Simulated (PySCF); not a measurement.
## Telling isomers of C8H11O2P apart by NMR

[PySCF: coordinates at the GFN2-xTB level; GIAO PBE0/pcSseg-1 shieldings; gas phase; fast rotation and ring inversion assumed for equivalent nuclei; no relativistic terms; a single conformation]

Chemical shifts δ = σref − σ; TMS for ¹H, ¹³C, all at this level. Splittings of carbon signals by F and P are missing where no couplings were computed. Where no couplings were computed, multiplicities follow the n + 1 count of equivalent neighbours, and m marks all less simple cases (inequivalent or close neighbours, rings, F or P nearby). Shifts are as computed. Against solution values, carbons near 30 ppm lie about +3 ppm off and those near 130 ppm about +5 ppm. Of 1211 compounds with measured shifts, 218 miss one by over three times the rms of a fit or turn the order of signals round; such compounds aren't used in these exercises. OH and NH positions are gas-phase values without hydrogen bonding to other molecules.

(1) Tabulate the signals of `CC#CP1(=O)CCC(=O)CC1`, `Cc1cccc([P@@](C)(=O)O)c1`, `COC1C=CP(C(C)=O)C=C1`, `CC(C)(C)c1occ(C=O)p1` and their relative energies.

(2) What is the quickest way to tell CC#CP1(=O)CCC(=O)CC1 from CC(C)(C)c1occ(C=O)p1?

(3) What is the quickest way to tell CC#CP1(=O)CCC(=O)CC1 from Cc1cccc([P@@](C)(=O)O)c1?

(4) What is the quickest way to tell Cc1cccc([P@@](C)(=O)O)c1 from CC(C)(C)c1occ(C=O)p1?

## Answers

(1) 
```tsv
SMILES	carbon types	δC	δH	E rel. (kcal/mol)
CC#CP1(=O)CCC(=O)CC1	3×C 4×CH2 1×CH3	214.7, 108.5, 81.4, 39.4, 38.1, 5.3	3.29 (m, 2H), 2.41 (m, 2H), 2.37 (m, 2H), 2.13 (s, 3H), 1.84 (m, 2H)	60.5
Cc1cccc([P@@](C)(=O)O)c1	2×C 4×CH 2×CH3	143.3, 141.2, 137.8, 135.4, 133.8, 133.6, 24.1, 21.7	8.00 (m, 1H), 7.71 (m, 1H), 7.67 (m, 1H), 7.60 (m, 1H), 2.57 (br s, 1H), 2.55 (s, 3H), 1.48 (m, 3H)	0.0
COC1C=CP(C(C)=O)C=C1	1×C 5×CH 2×CH3	226.4, 146.3, 139.8, 75.3, 56.4, 31.4	7.86 (m, 2H), 6.79 (m, 2H), 4.49 (m, 1H), 3.07 (s, 3H), 2.47 (m, 3H)	90.3
CC(C)(C)c1occ(C=O)p1	3×C 2×CH 3×CH3	223.0, 190.7, 157.8, 149.4, 40.5, 31.4	10.32 (m, 1H), 8.91 (m, 1H), 1.48 (s, 9H)	55.0
```

Energies are electronic energies at PBE0/pcSseg-1 on these geometries, without zero-point or thermal terms, each for the one conformer computed, which needn't be the lowest.

(2) Both give the same number of carbon signals, but DEPT or the intensities differ. The first has an sp3 CH2 α to a carbonyl at 39.4 ppm, the second an aldehyde carbonyl carbon (CH) at 190.7 ppm. Their most deshielded carbons lie at 214.7 and 223.0 ppm. In the proton spectra the most deshielded non-exchanging signals are 3.29 (m, 2H) and 10.32 (m, 1H).

(3) Count the carbon signals: 6 against 8. The first has a ketone carbonyl carbon (C) at 214.7 ppm, the second an aromatic CH at 137.8 ppm. Their most deshielded carbons lie at 214.7 and 143.3 ppm. In the proton spectra the most deshielded non-exchanging signals are 3.29 (m, 2H) and 8.00 (m, 1H).

(4) Count the carbon signals: 8 against 6. The first has an aromatic CH at 133.6 ppm, the second a substituted aromatic carbon next to the ring oxygen (C) at 223.0 ppm. Their most deshielded carbons lie at 143.3 and 223.0 ppm. In the proton spectra the most deshielded non-exchanging signals are 8.00 (m, 1H) and 10.32 (m, 1H).

Time and hardware: 4 timed runs behind this (PBE0/pcSseg-1 NMR shielding; inputs of 22 atoms) needed 60 s to 3 min of wall time each, on one thread of Arm Neoverse N1 or Arm Neoverse V1 (where recorded). Some hosts were shared, so the times are rough.
